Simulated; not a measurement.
Program: an electronic-structure code.

The input (input.yaml):

```yaml
crystal:
  periodic: [false, false, false]
  atoms:
    - { symbol: "N", position_ang: [-0.074582, -2.290889, -0.054024] }
    - { symbol: Si, position_ang: [-0.164995, -0.686228, 0.554195] }
    - { symbol: F, position_ang: [-0.27132, -0.924385, 2.173862] }
    - { symbol: B, position_ang: [-1.382199, 0.842407, -0.052578] }
    - { symbol: Si, position_ang: [0.37967, 1.818939, -0.448761] }
    - { symbol: "N", position_ang: [1.162567, 0.313506, 0.061254] }
    - { symbol: H, position_ang: [-0.619263, -3.01554, 0.374191] }
    - { symbol: H, position_ang: [0.046359, -2.456516, -1.034433] }
    - { symbol: H, position_ang: [-2.547822, 1.062645, -0.167959] }
    - { symbol: H, position_ang: [0.734683, 3.001515, 0.384952] }
    - { symbol: H, position_ang: [0.671432, 2.173643, -1.868108] }
    - { symbol: H, position_ang: [2.142371, 0.105702, 0.111408] }
basis:
  gaussian: { orbitals: cc-pVDZ }
hamiltonian:
  xc: hf
neb:
  order_check: false
  images: 7
  f_tol: 0.03
  max_iterations: 8
  final_atoms:
    - { symbol: "N", position_ang: [-0.17020672, -1.97474459, -0.50345214] }
    - { symbol: Si, position_ang: [-0.2844699, -0.56396186, 0.46689643] }
    - { symbol: F, position_ang: [0.22213759, -1.08236668, 1.94252321] }
    - { symbol: B, position_ang: [-1.5563661, 0.91161191, 0.19327371] }
    - { symbol: Si, position_ang: [-0.09753468, 1.93074456, -0.30034321] }
    - { symbol: "N", position_ang: [1.20035557, 0.56441247, 0.03735409] }
    - { symbol: H, position_ang: [0.1778013, -2.83184383, -0.11579676] }
    - { symbol: H, position_ang: [-0.84791728, -2.13927017, -1.22203068] }
    - { symbol: H, position_ang: [-2.73730164, 1.03904995, 0.25750134] }
    - { symbol: H, position_ang: [0.59083889, 3.14650404, -0.78603901] }
    - { symbol: H, position_ang: [1.74476761, 0.2314243, -0.74431133] }
    - { symbol: H, position_ang: [7.83479634, 6.7132389, 6.80842336] }
  initial_path: idpp
```

Command:

```bash
$ dft run input.yaml --threads 2 --pin off --max-ram 3072MiB --backend cpu --events-out ev --progress --plain --runs-dir out
```

Task: Is this a sound run?

Result: One atom of the last end point was typed 6 Å (or 6 cell lengths) along each axis away from where it belongs. The program accepted the input, but its numbers aren't properties of this system. The run was cut off at its time limit.

```
NEB end point (image 0): max|allowed force component| = 1.897e-2 eV/Å (the criterion of neb.relax_end_points is 1.000e-2)
WARN: NEB end point (image 8): max|allowed force component| = 5.346e0 eV/Å (the criterion of neb.relax_end_points is 1.000e-2). That is over neb.f_tol: it is no minimum, so the barrier can be far off. Relax it first
NEB iter   1: max|band force component| = 4.900e0 eV/Å  barrier→ = 12.6332 eV  barrier← = 3.2411 eV  Δτ_max = 0.2000 Å  (1300 SCF iters)
NEB iter   2: max|band force component| = 4.438e0 eV/Å  barrier→ = 11.9480 eV  barrier← = 2.5559 eV  Δτ_max = 0.2000 Å  (522 SCF iters)
NEB iter   3: max|band force component| = 1.060e1 eV/Å  barrier→ = 11.7724 eV  barrier← = 2.3802 eV  Δτ_max = 0.1027 Å  (505 SCF iters)
NEB iter   4: max|band force component| = 3.328e0 eV/Å  barrier→ = 11.4879 eV  barrier← = 2.0958 eV  Δτ_max = 0.1011 Å  (505 SCF iters)
Error: SIGTERM received: run cancelled behind 1049 evaluations of the mean field
```

The run behind this (12 atoms in its input) was stopped at its time limit after 90 s of wall time on 2 threads of Intel Xeon Platinum 8375C (Ice Lake), with a peak memory of 0.38 GiB. The host was shared, and the program was a development build.
